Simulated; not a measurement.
One start relaxed at several levels (unnamed code in def2-TZVP; r2SCAN unrestricted, B3LYP (VWN5) unrestricted, PBE0 unrestricted): [GeH5Si]+, multiplicity 1.

```xyz
7

Si    -1.2868     0.1839    -0.0168
Ge     1.2902    -0.1572    -0.0123
H     -1.6537    -0.7648    -1.0592
H     -1.3687     1.5751    -0.2970
H     -1.5568    -0.2744     1.3740
H      2.1710    -1.4421     0.0722
H      2.4048     0.8794    -0.0609
```
Charge +1, spin multiplicity 1.

Bonds are judged by distance (1.2 times the sum of covalent radii, 1.32 for bridging hydrogen, 1.5 where pieces are held stiffly; atoms across a flat four-ring of two O, N, S or halogen bridges, and doubly bridged s-block atoms, are not joined).

```
level         first stationary point  lowering from it (kcal/mol)              final structure  point group  Ge–Si bonds (Å)  Ge–H bonds (Å)  Si–H bonds (Å)  lowest mode (cm⁻¹)  rough cost (core-s, shared machine)
------------  ----------------------  ---------------------------  ---------------------------  -----------  ---------------  --------------  --------------  ------------------  -----------------------------------
r2SCAN                       minimum                          0.0  same bonds, trigonal planar           Cs            2.397           1.531  1.475 to 1.486                  71                                  300
B3LYP (VWN5)                 minimum                          0.0  same bonds, trigonal planar           Cs            2.435           1.538  1.471 to 1.479                  44                                  300
PBE0                         minimum                          0.0  same bonds, trigonal planar           Cs            2.409           1.534  1.476 to 1.484                  50                                  300
```

No other multiplicity that converged ends lower. At the end point <S²> = 0.00.
